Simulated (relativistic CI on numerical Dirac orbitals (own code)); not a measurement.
# Level scheme of Es⁸⁸⁺

Calculated at this level of theory: Dirac-Coulomb-Breit CI, orbitals from a KLI potential per configuration, model QED (radiative potential, 1s self-energy scaled to tabulated hydrogen-like ionisation energies), unscaled Slater integrals (own radial code, finite nucleus).

Configurations in the expansion (outside the closed core [Ne]): 3s, 3p, 3d, 4s, 4p, 4d, 4f, 5s, 5p, 5d, 5f, 5g, 6s, 6p, 6d, 7s, 7p. Levels of other configurations are missing.

The lowest level is 3s 2S_1/2, with 100 % of that term; Hund's rules for 3s give 2S with J = 1/2, in agreement.

```tsv
No.	Configuration	Term	J	E (eV)	%	jj configuration (%)
1	3s	2S	1/2	0.0	100	3s (100)
2	3p	2P°	1/2	259.5	100	3p1/2 (100)
3	3p	2P°	3/2	1829.8	100	3p3/2 (100)
4	3d	2D	3/2	2097.4	100	3d3/2 (100)
5	3d	2D	5/2	2418.2	100	3d5/2 (100)
6	4s	2S	1/2	6774.7	100	4s (100)
7	4p	2P°	1/2	6880.2	100	4p1/2 (100)
8	4p	2P°	3/2	7522.2	100	4p3/2 (100)
9	4d	2D	3/2	7623.4	100	4d3/2 (100)
10	4d	2D	5/2	7762.0	100	4d5/2 (100)
11	4f	2F°	5/2	7810.7	100	4f5/2 (100)
12	4f	2F°	7/2	7872.1	100	4f7/2 (100)
13	5s	2S	1/2	9755.9	100	5s (100)
14	5p	2P°	1/2	9808.1	100	5p1/2 (100)
15	5p	2P°	3/2	10129.6	100	5p3/2 (100)
16	5d	2D	3/2	10179.0	100	5d3/2 (100)
17	5d	2D	5/2	10250.4	100	5d5/2 (100)
18	5f	2F°	5/2	10274.8	100	5f5/2 (100)
19	5f	2F°	7/2	10306.4	100	5f7/2 (100)
20	5g	2G	7/2	10309.6	100	5g7/2 (100)
21	5g	2G	9/2	10328.2	100	5g9/2 (100)
22	6s	2S	1/2	11321.0	100	6s (100)
23	6p	2P°	1/2	11350.4	100	6p1/2 (100)
24	6p	2P°	3/2	11533.5	100	6p3/2 (100)
25	6d	2D	3/2	11561.3	100	6d3/2 (100)
26	6d	2D	5/2	11602.6	100	6d5/2 (100)
27	7s	2S	1/2	12241.8	100	7s (100)
28	7p	2P°	1/2	12260.0	100	7p1/2 (100)
29	7p	2P°	3/2	12373.8	100	7p3/2 (100)
```

Energies count from the lowest computed level; ° marks odd parity. Filled j subshells are mostly left out of the jj labels.

The mean weight of the leading LS term, summed over parents, in these 29 levels is 100 %, and that of the leading jj configuration (from the same eigenvectors) 100 %.

At this charge energies of transitions that change n are usually good to better than 1 %, and those within a shell (Δn = 0) to a few per cent.

The run behind this needed 0.78 s of wall time on one thread (processor not recorded).
